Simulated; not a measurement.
Consider the ligand exchange at the Si–O bond: `C#CO[SiH2]Br` + `C=N` → `C=N[SiH2]Br` + `C#CO`.

Program: an electronic-structure code. Geometries: PBE0-D4/def2-TZVP. ΔE: electronic, gas phase. CBS: MP2 limit from def2 TZ/QZ plus the TZ coupled-cluster correction, frozen cores. This one scheme is used for every species. DFT in def2-TZVPP. HSE06 is defined as in plane-wave codes. For Br outer-core shells are correlated without core-valence functions, which leaves a few kJ/mol of doubt a bond. Scalar relativity is left out up to krypton. One conformer a species, not always the lowest.

| level | ΔE (kJ/mol) | difference from CCSD(T)/CBS |
| --- | --- | --- |
| LDA (SPW92) | 42.7 | -11.1 |
| PBE-D4 | 44.9 | -8.9 |
| revPBE-D4 | 44.2 | -9.6 |
| BLYP-D4 | 50.0 | -3.8 |
| B97M-V | 51.7 | -2.1 |
| PBE0-D4 | 46.2 | -7.6 |
| r2SCANh-D4 | 50.2 | -3.6 |
| r2SCAN0-D4 | 50.1 | -3.7 |
| HSE06-D4 | 46.0 | -7.8 |
| BHLYP-D4 | 53.2 | -0.6 |
| CAM-B3LYP-D4 | 52.9 | -0.9 |
| ωB97X-V | 51.2 | -2.6 |
| ωB97M-V | 50.4 | -3.4 |
| B2PLYP | 53.3 | -0.5 |
| PBE-QIDH | 49.8 | -4.0 |
| PBE | 45.2 | -8.6 |
| BLYP | 51.1 | -2.7 |
| r2SCAN | 50.3 | -3.5 |
| PBE0 | 46.5 | -7.3 |
| r2SCANh | 50.2 | -3.6 |
| r2SCAN0 | 50.0 | -3.8 |
| BHLYP | 53.7 | -0.1 |
| CAM-B3LYP | 53.2 | -0.6 |
| LC-ωPBE | 49.3 | -4.5 |
| RPA@PBE/def2-TZVPP | 57.1 | 3.3 |
| HF/def2-SVP | 47.8 | -6.0 |
| MP2/def2-SVP | 48.9 | -4.9 |
| CCSD/def2-SVP | 51.1 | -2.7 |
| CCSD(T)/def2-SVP | 50.6 | -3.2 |
| HF/def2-TZVPP | 55.8 | 2.0 |
| MP2/def2-TZVPP | 53.7 | -0.1 |
| SCS-MP2/def2-TZVPP | 55.8 | 2.0 |
| CCSD/def2-TZVPP | 55.7 | 1.9 |
| CCSD(T)/def2-TZVPP | 54.9 | 1.1 |
| HF/def2-QZVPP | 56.5 | 2.7 |
| MP2/def2-QZVPP | 53.2 | -0.6 |
| SCS-MP2/def2-QZVPP | 55.3 | 1.5 |
| HF/CBS(def2) | 56.6 | 2.8 |
| MP2/CBS(def2) | 52.5 | -1.3 |
| CCSD/CBS(def2) | 54.6 | 0.8 |
| CCSD(T)/CBS | 53.8 | 0 |

Largest T1 diagnostic among the species: 0.013.

Leaving LDA and LC-ωPBE aside and taking each functional with its dispersion term where it has one, the values spread over 9.1 kJ/mol, from revPBE-D4 to B2PLYP. At CCSD(T), def2-SVP lies −3.2 kJ/mol from the extrapolated value and def2-TZVPP +1.1 kJ/mol.

CCSD(T)/CBS has its own doubt, a few kJ/mol and more with outer-core shells, so smaller differences from it don't rank the levels.

Wall-clock times of runs on species here (5 to 8 atoms): BLYP-D4/def2-TZVPP single point (4 runs), 0.4 to 1.9 s each on 2 to 4 threads; BHLYP-D4/def2-TZVPP single point (4 runs), 0.55 to 3.4 s each on 2 to 4 threads; LC-wPBE/def2-TZVPP single point (3 runs), 0.55 to 2.6 s each on 4 threads; wB97X-V/def2-TZVPP single point (4 runs), 1.1 to 8 s each on 2 to 4 threads; PBE0-D4/def2-TZVP relaxation (4 runs), 3.5 to 30 s each on 2 to 4 threads; PBE0-D4/def2-TZVP vibrational analysis (4 runs), 10 s to 2.1 min each on 2 to 4 threads. They ran on Arm Neoverse V1 or Arm Neoverse V2 (where recorded). Some hosts were shared, and the program was a development build.
